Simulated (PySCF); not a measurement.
Atom-mapped SMILES (the numbers label the heavy atoms): `[SiH3:1][O:2][c:3]1[n:4][n:5][cH:6][n:7][c:8]1[SiH3:9]`; H(Xn) means a hydrogen on atom n.

Method: PBE0/pcSseg-1 with gauge-including orbitals, coordinates at the GFN2-xTB level, in PySCF 2.14 (in vacuum, non-relativistic Hamiltonian, averaged over atoms made equivalent by symmetry, fast rotation or ring inversion, single conformer).

Shifts are taken against calculated references (same method and geometry level): 13C (σref 186.93) and 1H (σref 31.72) and 29Si (σref 349.16) against TMS; H2O for 17O (σref 336.08); 15N (σref 267.73) against NH3.

| atoms | nucleus | count | δ (ppm) |
| --- | --- | --- | --- |
| H(Si9) | 1H | 3 | 4.57 |
| N7 | 15N | 1 | ? |
| H(C6) | 1H | 1 | ? |
| C6 | 13C | 1 | ? |
| Si9 | 29Si | 1 | -74.6 |
| Si1 | 29Si | 1 | -37.0 |
| C8 | 13C | 1 | 160.2 |
| O2 | 17O | 1 | 121.7 |
| C3 | 13C | 1 | 173.1 |
| H(Si1) | 1H | 3 | 5.23 |
| N5 | 15N | 1 | 422.3 |
| N4 | 15N | 1 | ? |

Problem. Complete the table.

Solution. 
- C6: 159.2 ppm, aromatic CH between two ring heteroatoms
- H(C6): 9.80 ppm, hydrogen on an aromatic CH between two ring heteroatoms; aromatic region
- N4: 399.2 ppm, pyridine-type ring nitrogen
- N7: 373.2 ppm, pyridine-type ring nitrogen

Shifts are as computed. Against solution values, carbons near 30 ppm lie about +3 ppm off and those near 130 ppm about +5 ppm. Of 1211 compounds with measured shifts, 218 miss one by over three times the rms of a fit or turn the order of signals round; such compounds aren't used in these exercises. Experimental scales use liquid or dissolved standards, which lie at an offset from isolated NH3 (liquid NH3: subtract about 20 ppm) and H2O (liquid H2O: subtract about 36 ppm). Unscaled 15N shifts of sp2 nitrogen come out 20 to 40 ppm too high even then.

The PBE0/pcSseg-1 NMR shielding run behind this (16 atoms in its input) took 71 s on one thread of Arm Neoverse N1, with a peak memory of 0.91 GiB. The host was shared with other jobs.
